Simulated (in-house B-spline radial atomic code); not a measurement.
Checks on a self-consistent run for Es6+, [Xe] 4f14 5d10 5f8 6s2 6p5. Method: Dirac-Hartree-Fock, average of configuration, Fermi nucleus of rms radius 5.85048 fm. Calculated with a B-spline radial code for spherical atoms.

| orbital | q | ε (Eh) | <1/r> | <r²> | small-component weight |
| --- | --- | --- | --- | --- | --- |
| 1s1/2 | 2 | -5128.48752 | 140.529 | 0.000211475 | 0.15142 |
| 2s1/2 | 2 | -995.57679 | 36.1681 | 0.00307357 | 0.036255 |
| 2p1/2 | 2 | -961.77016 | 36.1458 | 0.00208319 | 0.036457 |
| 2p3/2 | 4 | -757.64867 | 24.8112 | 0.00323715 | 0.029826 |
| 3s1/2 | 2 | -262.80670 | 13.0428 | 0.0199306 | 0.01259 |
| 3p1/2 | 2 | -247.34855 | 12.9493 | 0.0177836 | 0.012557 |
| 3p3/2 | 4 | -198.98505 | 9.95102 | 0.0237861 | 0.01062 |
| 3d3/2 | 4 | -175.07929 | 9.83345 | 0.0177283 | 0.010475 |
| 3d5/2 | 6 | -165.78065 | 9.27702 | 0.019304 | 0.01001 |
| 4s1/2 | 2 | -73.82193 | 5.58354 | 0.0909905 | 0.0046768 |
| 4p1/2 | 2 | -66.64028 | 5.47427 | 0.0899866 | 0.0045785 |
| 4p3/2 | 4 | -53.41750 | 4.47646 | 0.114988 | 0.0038811 |
| 4d3/2 | 4 | -42.10703 | 4.29581 | 0.112355 | 0.0036506 |
| 4d5/2 | 6 | -39.73271 | 4.10025 | 0.120071 | 0.0034783 |
| 5s1/2 | 2 | -19.89132 | 2.50204 | 0.377817 | 0.0015682 |
| 5p1/2 | 2 | -16.86035 | 2.38993 | 0.40457 | 0.0014677 |
| 5p3/2 | 4 | -13.48125 | 2.02102 | 0.513738 | 0.001216 |
| 4f5/2 | 6 | -24.82244 | 3.84633 | 0.109485 | 0.0031118 |
| 4f7/2 | 8 | -24.17598 | 3.77321 | 0.113068 | 0.0030406 |
| 5d3/2 | 4 | -8.92904 | 1.80853 | 0.618922 | 0.0010095 |
| 5d5/2 | 6 | -8.41034 | 1.73195 | 0.663233 | 0.00094911 |
| 5f5/2 | 3.4286 | -3.44779 | 1.31462 | 1.13524 | 0.00058023 |
| 5f7/2 | 4.5714 | -3.37068 | 1.28613 | 1.18133 | 0.00055908 |
| 6s1/2 | 2 | -5.34597 | 1.09427 | 1.69559 | 0.00042344 |
| 6p1/2 | 1.6667 | -4.31100 | 1.00758 | 1.97407 | 0.00037001 |
| 6p3/2 | 3.3333 | -3.62103 | 0.858567 | 2.54842 | 0.00028843 |

Electron-electron repulsion V_ee = 11716.5238 hartree.

**Question.** What total energy follows from the eigenvalues?

**Answer.** The eigenvalues count the repulsion twice, so E = Σqε - V_ee = -22228.060 - 11716.524 = -33944.584 hartree; the run printed -33944.584.

**Question.** Does the Dirac virial theorem hold?

**Answer.** For a point nucleus E = -2c²Σq·w, with w the small-component weight. Here Σq·w = 0.90245 and c = 137.0360, so the ratio E/(-2c²Σq·w) is 1.001489; the finite nucleus accounts for the departure from 1.

**Question.** What diamagnetic shielding (Lamb formula) and susceptibility (Langevin formula) do the radii give?

**Answer.** σ = (α²/3)Σq<1/r> = 899.395/(3·137.036²) = 15965 ppm, and χ = -0.79199×10⁻⁶·Σq<r²> = -30.47×10⁻⁶ cm³/mol with Σq<r²> = 38.478 bohr². Both are non-relativistic formulas without the paramagnetism of open shells; for so heavy an element the full relativistic shielding is larger by tens of per cent and can be twice as large.

Time and hardware: the run behind this took 1.8 s of wall time on one thread (processor not recorded).
